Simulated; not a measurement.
Reactions of C3H11BSi, SMILES `C[SiH2]B(C)C`.

Isolated molecules relaxed with PBE0-D4/def2-TZVP; ΔE leaves out vibrations. CBS: MP2 limit from def2 TZ/QZ plus the TZ coupled-cluster correction, frozen cores. This one scheme is used for every species, atoms too. Functionals use def2-TZVPP. No spin–orbit coupling; open shells (•) take unrestricted orbitals. Spin–orbit coupling would lower the free atoms: a little for B, C, Si. Elements past krypton have def2 core potentials. Bonds to Ge, Se, Sn are less sure, by a few kJ/mol each and by 10 to 20 or more in all where they break to atoms, as the def2 sets lack core-valence functions. Scalar relativity is left out up to krypton. Each species was taken in one conformer, which may not be the lowest.

```json
{"reaction": "`C[SiH2]B(C)C` + `[OH][GeH]([F])[SH]` → `C[O][GeH]([F])[SH]` + `CB(C)[SiH3]`", "r2SCAN-D4 (kJ/mol)": "93", "MP2/CBS(def2) (kJ/mol)": "101"}
{"reaction": "`C[SiH2]B(C)C` + `FC(F)(F)[SeH]` → `CB(C)[SiH2]F` + `CC(F)(F)[SeH]`", "r2SCAN-D4 (kJ/mol)": "-142", "MP2/CBS(def2) (kJ/mol)": "-165"}
{"reaction": "`C[SiH2]B(C)C` → B• + 3 C• + 11 H• + Si•", "r2SCAN-D4 (kJ/mol)": "5909", "MP2/CBS(def2) (kJ/mol)": "5894"}
{"reaction": "`C[SiH2]B(C)C` → `CB(C)[SiH3]` + `[CH2]` (triplet)", "r2SCAN-D4 (kJ/mol)": "452", "MP2/CBS(def2) (kJ/mol)": "488"}
{"reaction": "`C[SiH2]B(C)C` + `N[SiH2]N[SiH2]Cl` → `CB(C)[SiH2]N` + `C[SiH2]N[SiH2]Cl`", "r2SCAN-D4 (kJ/mol)": "21", "MP2/CBS(def2) (kJ/mol)": "21"}
{"reaction": "`C[SiH2]B(C)C` → `CB(C)C[SiH3]`", "r2SCAN-D4 (kJ/mol)": "-42", "MP2/CBS(def2) (kJ/mol)": "-50"}
{"reaction": "`C[SiH2]B(C)C` + `OB[SiH3]` → `C[SiH2]BO` + `CB(C)[SiH3]`", "r2SCAN-D4 (kJ/mol)": "-1", "MP2/CBS(def2) (kJ/mol)": "-1"}
{"reaction": "`C[SiH2]B(C)C` + `[OH][Sn][SH]` → `C[S][Sn][OH]` + `CB(C)[SiH3]`", "r2SCAN-D4 (kJ/mol)": "54", "MP2/CBS(def2) (kJ/mol)": "53"}
{"reaction": "`C[SiH2]B(C)C` → `CB[SiH2]C` + `[CH2]` (triplet)", "r2SCAN-D4 (kJ/mol)": "467", "MP2/CBS(def2) (kJ/mol)": "501"}
{"reaction": "`C[SiH2]B(C)C` → `CCB(C)[SiH3]`", "r2SCAN-D4 (kJ/mol)": "52", "MP2/CBS(def2) (kJ/mol)": "50"}
```

(1) Give the CCSD(T)/CBS values in the same order. (An estimate is asked.)

Largest T1 diagnostic: 0.017, for `[OH][Sn][SH]`.

## Answers

(1) The program gave: 94, -158, 5873, 473, 21, -44, -1, 53, 486, 48 kJ/mol.

Wall-clock times of runs on species here (3 to 16 atoms): PBE0-D4/def2-TZVPP single point (18 runs), 0.5 to 7 s each on 2 to 4 threads; r2SCAN-D4/def2-TZVPP single point (18 runs), 0.91 to 8 s each on 2 to 4 threads; PBE0-D4/def2-TZVP relaxation (18 runs), 2.4 s to 3 min each on 2 to 4 threads, plus one NVIDIA H100 GPU for one of the runs; CCSD(T)/def2-TZVPP single point (18 runs), 1 s to 19 min each on 2 to 4 threads, plus one NVIDIA H100 GPU for one of the runs; PBE0-D4/def2-TZVP vibrational analysis (13 runs), 1.9 s to 4.9 min each on 2 to 4 threads. They ran on various AMD EPYC, Arm Neoverse and Intel Xeon processors (where recorded). Some hosts and some GPUs were shared, and the program was a development build.
